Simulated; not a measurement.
diboron tetrachloride (B$_{2}$Cl$_{4}$), singlet, geometry from GFN2-xTB.

The program was given this input:
Input:
```yaml
crystal:
  periodic: [false, false, false]
  atoms:
    - {symbol: Cl, position_ang: [-1.72231116, -1.20807352, 0.89204460]}
    - {symbol: B, position_ang: [-0.84531679, -0.07852237, -0.06467927]}
    - {symbol: Cl, position_ang: [-1.75980786, 0.88461581, -1.15847834]}
    - {symbol: B, position_ang: [0.84531679, 0.07852237, 0.06467927]}
    - {symbol: Cl, position_ang: [1.91510219, -0.85476349, -0.90736095]}
    - {symbol: Cl, position_ang: [1.56701683, 1.17822120, 1.17379469]}
basis:
  gaussian:
    orbitals: cc-pVTZ
magnetization: {spin_polarized: false}
correlation: {method: mp2}
```

Problem. What does this run give for the number of basis functions, MP2 correlation energy, total energy?

Solution. 
```yaml
number_of_basis_functions: 196
MP2 correlation energy: -0.9333 Eh
total_energy: -1888.5529 Eh
```
